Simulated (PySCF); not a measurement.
trans-Ru(CN)2(CO)4, C₆N₂O₄Ru (singlet state).
SMILES: `N#[C][Ru]([C]#N)(<-[C-]#[O+])(<-[C-]#[O+])(<-[C-]#[O+])<-[C-]#[O+]`

The closed-shell ground state was solved at several levels (PySCF, density fitting, gas phase). Geometry: PBE0-D3(BJ)/def2-SVP; no solvent, vibrations or thermal averaging. Atoms past krypton carry effective core potentials; spin–orbit coupling is left out. The dipole stays under 0.02 D at every level.

```json
{"level": "CAM-B3LYP/def2-SVPD", "basis functions": "286", "HOMO (eV)": "-9.96", "LUMO (eV)": "-1.71", "gap (eV)": "8.25"}
{"level": "wB97X-D/pcSseg-1 (def2-TZVP on Ru)", "basis functions": "244", "HOMO (eV)": "-10.45", "LUMO (eV)": "-1.00", "gap (eV)": "9.45"}
```

**Question.** Estimate the row for PBE0/pcSseg-1 (def2-TZVP on Ru), a basis of 244 functions; the other rows only guide the guess.

**Answer.** HOMO -8.61 eV, LUMO -2.79 eV, gap 5.82 eV.

**Question.** Over all these levels, which gives the widest orbital gap and which the narrowest?

**Answer.** wB97X-D/pcSseg-1 (def2-TZVP on Ru) (range-separated hybrid) has the widest, 9.45 eV, and PBE0/pcSseg-1 (def2-TZVP on Ru) (global hybrid, 25 % exact exchange) the narrowest, 5.82 eV. The two share the basis. From the narrowest to the widest the HOMO moves by -1.84 eV and the LUMO by +1.79 eV.

Wall time of the runs with 13 atoms in the input: wB97X-D/pcSseg-1 Ru:def2-TZVP NMR shielding, 68 s; PBE0/pcSseg-1 Ru:def2-TZVP NMR shielding, 81 s; TDDFT CAM-B3LYP/def2-SVPD, 9.7 min. They ran on one thread of Arm Neoverse V2. This isn't a like-for-like benchmark. The hosts were shared with other jobs, which can slow a run.
